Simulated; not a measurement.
The numbers below are computed, except where a source is named.
The chlorine ion Cl3+, 14 electrons, occupied as [Ne] 3s2 3p2 (the NIST ground configuration). Code: a radial shooting solver on a logarithmic mesh with Libxc functionals. Model: scalar-relativistic Kohn-Sham, exchange-only PBE, spin-polarised, spherical densities, finite nucleus; open shells are filled with parallel spins first; Fermi nuclear charge, rms radius 3.3654 fm.

Normalised radial functions P(r) = r R(r), r in bohr:

r,2p up,3p up
0.006127,0.0058,0.0020
0.006963,0.0075,0.0026
0.007851,0.0094,0.0032
0.008852,0.0118,0.0041
0.009981,0.0148,0.0051
0.01134,0.0188,0.0065
0.01279,0.0236,0.0081
0.01442,0.0295,0.0102
0.01626,0.0369,0.0127
0.01848,0.0466,0.0161
0.02083,0.0580,0.0200
0.02349,0.0720,0.0248
0.02649,0.0892,0.0307
0.0301,0.1116,0.0384
0.03394,0.1373,0.0473
0.03827,0.1682,0.0579
0.04315,0.2053,0.0706
0.04865,0.2493,0.0857
0.05529,0.3050,0.1047
0.06234,0.3661,0.1255
0.07029,0.4366,0.1494
0.07925,0.5169,0.1764
0.09007,0.6132,0.2086
0.1016,0.7130,0.2416
0.1145,0.8208,0.2766
0.1291,0.9343,0.3125
0.1467,1.0583,0.3504
0.1654,1.1729,0.3832
0.1865,1.2805,0.4110
0.2103,1.3752,0.4307
0.239,1.4545,0.4389
0.2695,1.5014,0.4309
0.3039,1.5160,0.4043
0.3426,1.4943,0.3561
0.3894,1.4292,0.2789
0.4391,1.3304,0.1818
0.495,1.1998,0.0624
0.5582,1.0451,-0.0758
0.6293,0.8762,-0.2270
0.7153,0.6930,-0.3935
0.8064,0.5300,-0.5442
0.9093,0.3853,-0.6793
1.025,0.2649,-0.7877
1.165,0.1656,-0.8618
1.314,0.0989,-0.8838
1.481,0.0545,-0.8575
1.67,0.0274,-0.7869
1.898,0.0117,-0.6741
2.14,0.0047,-0.5482
2.413,0.0017,-0.4188
2.721,0.0005,-0.2991
3.092,0.0001,-0.1922
3.486,0.0000,-0.1161
3.931,0.0000,-0.0636
4.432,0.0000,-0.0312
5.037,0.0000,-0.0128
5.68,0.0000,-0.0048
6.404,0.0000,-0.0015

2p up: eigenvalue -235.51 eV, 0 radial nodes, <r> = 0.406 bohr, 90 % of the charge inside 0.674 bohr. 3p up: eigenvalue -45.467 eV, 1 radial node at r = 0.524 bohr, <r> = 1.52 bohr, 90 % of the charge inside 2.29 bohr.

Cost: the run behind this took 0.18 s of wall time on one thread (processor not recorded).
